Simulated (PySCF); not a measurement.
Ga2(mu-NH2)2(Cl)4 (Cl₄Ga₂H₄N₂), SMILES [NH2][Ga]([Cl])[Cl].[NH2][Ga]([Cl])[Cl] (of the two monomers; the molecule is their bridged dimer), neutral, multiplicity 1. Atoms are numbered in the order given.

```xyz
12

Ga     0.0000     0.0000     1.4487
Ga     0.0000     0.0000    -1.4487
N      1.3794     0.0000     0.0000
H      1.9841     0.8248     0.0000
H      1.9841    -0.8248     0.0000
Cl     0.0000    -1.8908     2.5003
Cl     0.0000     1.8908     2.5003
N     -1.3794     0.0000     0.0000
H     -1.9841     0.8248     0.0000
H     -1.9841    -0.8248     0.0000
Cl     0.0000    -1.8908    -2.5003
Cl     0.0000     1.8908    -2.5003
```

Geometry: B3LYP-D3(BJ)/def2-SVP. The isomer is the one that the SMILES or the coordinates give; other isomers of the formula were not compared. One conformer was computed; it need not be the lowest.

All values below come from PySCF with PBE/pcSseg-1.

GIAO shieldings, no solvent; atoms alike by connectivity are averaged. δ = σ(ref) − σ: ¹⁵N against NH3 (σ = 267.0 ppm); ¹H against TMS (σ = 31.49 ppm); ³⁵Cl against HCl (σ = 936.5 ppm), references at their B3LYP-D3(BJ)/def2-TZVP geometries, non-relativistic (without spin–orbit terms, shifts of atoms bonded to Cl or Br come out too high).

Computed chemical shifts:
```csv
nucleus,atoms,count,δ (ppm)
¹⁵N,"N3, N8",2,74.4
¹H,"H4, H5, H9, H10",4,2.17
³⁵Cl,"Cl6, Cl7, Cl11, Cl12",4,28.3
```
